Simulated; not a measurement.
Ac2+, 87 electrons, occupied as [Rn] 7s1. Method: Dirac Kohn-Sham, LDA (Slater exchange, Perdew-Wang correlation), spin-unpolarised, spherical densities, point nucleus; computed with a radial shooting solver on a logarithmic mesh with Libxc functionals.

Normalised radial functions P(r) = r R(r) (large component), r in bohr:

r,5d5/2
0.0005655,0.0000
0.0009066,0.0000
0.001453,0.0000
0.00233,0.0001
0.003736,0.0005
0.005989,0.0019
0.009602,0.0069
0.01539,0.0231
0.02468,0.0706
0.03957,0.1834
0.06343,0.3642
0.1025,0.4310
0.1643,0.0123
0.2635,-0.6092
0.4224,-0.1956
0.6772,0.9566
1.086,1.0280
1.741,0.3423
2.791,0.0338
4.474,0.0006
7.172,0.0000
11.5,0.0000

5d5/2: eigenvalue -91.424 eV, 2 radial nodes at r = 0.166, 0.458 bohr, <r> = 0.975 bohr, 90 % of the charge inside 1.43 bohr.

Cost: the calculation behind this took 0.22 s on one thread (processor not recorded).
